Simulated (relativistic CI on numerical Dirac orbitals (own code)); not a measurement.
# Cf⁵⁺ (5f7) in a crystal field

Calculated by Dirac-Coulomb-Breit CI, orbitals from a KLI potential per configuration, model QED (radiative potential, 1s self-energy scaled to tabulated hydrogen-like ionisation energies), valence Slater integrals scaled by 0.75, one configuration in a parametric crystal field (own radial code).

Field parameters in Wybourne normalisation; cubic f-shell fields have B⁴₄ = √(5/14) B⁴₀ and B⁶₄ = −√(7/2) B⁶₀. The field is a parameter set, without covalency.

S and J are read from ⟨S²⟩ = S(S + 1) and ⟨J²⟩ = J(J + 1) of each level; they are not fictitious spins.

Oh, B40 = 11680, B60 = 4000 cm⁻¹, the lowest 16 levels:

```csv
E (cm⁻¹),Degeneracy,Irrep,S,J
0.0,2,Γ7,3.11,3.52
99.4,4,Γ8,3.13,3.52
205,2,Γ6,3.15,3.52
14235,2,Γ7,1.96,3.69
15048,4,Γ8,1.95,3.71
17860,2,Γ6,2.08,3.92
20088,2,Γ7,2.24,3.23
21014,4,Γ8,2.23,3.66
22149,2,Γ6,2.07,3.87
22200,2,Γ7,2.22,3.67
22448,4,Γ8,2.09,4.49
22792,4,Γ8,2.16,3.81
24124,4,Γ8,2.17,4.93
24696,4,Γ8,2.17,4.04
24788,2,Γ6,2.05,7.06
25457,4,Γ8,1.98,7.86
```

Principal g values of the ground doublet: 5.60, 5.60, 5.60.

D3d, B20 = 530, B40 = 6470, B43 = 2050, B60 = -880, B63 = -3060, B66 = 380 cm⁻¹, the lowest 16 levels:

| E (cm⁻¹) | Degeneracy | Irrep | S | J |
| --- | --- | --- | --- | --- |
| 0.0 | 2 | Γ4 | 3.14 | 3.50 |
| 36.0 | 2 | Γ4 | 3.15 | 3.50 |
| 53.4 | 2 | Γ5+Γ6 | 3.15 | 3.50 |
| 102 | 2 | Γ4 | 3.16 | 3.50 |
| 15365 | 2 | Γ4 | 1.95 | 3.53 |
| 16163 | 2 | Γ4 | 1.96 | 3.55 |
| 16241 | 2 | Γ5+Γ6 | 1.96 | 3.53 |
| 17259 | 2 | Γ4 | 1.99 | 3.55 |
| 21454 | 2 | Γ5+Γ6 | 2.25 | 2.75 |
| 21998 | 2 | Γ4 | 2.26 | 2.71 |
| 22267 | 2 | Γ4 | 2.26 | 2.99 |
| 22854 | 2 | Γ4 | 2.17 | 3.77 |
| 23063 | 2 | Γ4 | 2.19 | 3.72 |
| 23068 | 2 | Γ5+Γ6 | 2.20 | 3.61 |
| 23570 | 2 | Γ4 | 2.19 | 3.74 |
| 23863 | 2 | Γ4 | 2.10 | 4.23 |

Principal g values of the ground doublet: 0.45, 0.45, 9.33.

The next free-ion level lies 16371 cm⁻¹ above the lowest; the field splits the ground level into components whose J stays near 7/2 as long as their spread is small against that gap.

Levels of this model without a field, named by their leading LS term (the scale mimics covalency, so terms lie below those of the real free ion): ⁸S°7/2 0, ⁴D°7/2 16371, ⁶P°5/2 22179, ⁶I°7/2 23369, ⁶I°9/2 24258, ⁶P°3/2 25485, ⁶I°17/2 26531, ⁶I°11/2 27568 cm⁻¹.
